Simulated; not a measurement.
Values are calculated unless marked as measured or tabulated.
Pt2+, configuration [Xe] 4f14 5d8. Level of theory: Dirac Kohn-Sham, SOGGA, spin-unpolarised, spherical densities, point nucleus; open shells fill j = l - 1/2 first (a radial shooting solver on a logarithmic mesh with Libxc functionals).

Normalised radial functions P(r) = r R(r) (large component), r in bohr:

```
   r/bohr * 5s1/2, o 5d3/2, + 5d5/2 (the largest magnitude, 1.19, reaches the edge; | marks zero, & curves that meet)
 0.002328                             &  *
 0.003105                             &   *
 0.004141                             &   *
 0.005524                             &    *
 0.007367                             &    *
 0.009748                             &   *
    0.013                             &  *
  0.01734                             &*
  0.02313                            *|&
  0.03085                        *    |&
  0.04114                      *      | &
  0.05487                      *      |  +o
   0.0726                          *  |    &
  0.09684                             |    *&
   0.1292                             |     &   *
   0.1723                             | o+    *
   0.2298                         &+  |
   0.3064              *     o+       |
   0.4055                  * &        |
   0.5408                           & |      *
   0.7213                             |       +o              *
    0.962                             |                +o        *
    1.283                             |                *  &
    1.711                             |      *         &
    2.264                             | *        &
     3.02                             *    o+
    4.028                             * &
    5.372                             &
```

5s1/2: eigenvalue -122.22 eV, 4 radial nodes at r = 0.0202, 0.0811, 0.210, 0.489 bohr, <r> = 0.952 bohr, 90 % of the charge inside 1.36 bohr. 5d3/2: eigenvalue -26.593 eV, 2 radial nodes at r = 0.194, 0.566 bohr, <r> = 1.53 bohr, 90 % of the charge inside 2.34 bohr. 5d5/2: eigenvalue -25.089 eV, 2 radial nodes at r = 0.198, 0.579 bohr, <r> = 1.58 bohr, 90 % of the charge inside 2.43 bohr.

Run time: the calculation behind this took 0.24 s of wall time on one thread (processor not recorded).
